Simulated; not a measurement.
Results of a calculation; reference values are marked as such.
All-electron atom: the potassium ion K4+ in [He] 2s2 2p(1/2: 2, 3/2: 3) 3s2 3p(1/2: 2, 3/2: 2) (not the ground configuration).

Level of theory: Dirac Kohn-Sham, BLYP, spin-unpolarised, spherical densities, finite nucleus; Fermi nuclear charge, rms radius 3.4349 fm (a radial shooting solver on a logarithmic mesh with Libxc functionals).

Energy parts (eV):
part                      energy
total                 -15959.743
kinetic                16078.766
electron-nucleus      -36878.408
Hartree                 5671.103
exchange-correlation    -831.204

Orbitals (lengths in bohr, moments of r in powers of bohr; <r^-3> diverges for s and p1/2):
| orbital | occ. | eigenvalue (eV) | <r^-3> | <1/r> | small-component weight |
|---|---|---|---|---|---|
| 1s1/2 | 2 | -3636.489 | - | 18.72 | 4.60e-03 |
| 2s1/2 | 2 | -444.2337 | - | 3.887 | 7.89e-04 |
| 2p1/2 | 2 | -376.4701 | - | 3.817 | 7.69e-04 |
| 2p3/2 | 3 | -373.3958 | 161.6 | 3.782 | 7.63e-04 |
| 3s1/2 | 2 | -94.3682 | - | 1.249 | 1.79e-04 |
| 3p1/2 | 2 | -76.3294 | - | 1.160 | 1.59e-04 |
| 3p3/2 | 2 | -75.9206 | 21.60 | 1.153 | 1.58e-04 |

The highest occupied level is 3p3/2 at -75.921 eV. Summed over all electrons, <r^2> = 10.47 bohr^2, which gives a Langevin (diamagnetic) susceptibility term of -8.29 x 10^-6 cm^3/mol.

Cost: the calculation behind this needed 0.05 s of wall time on one thread (processor not recorded).
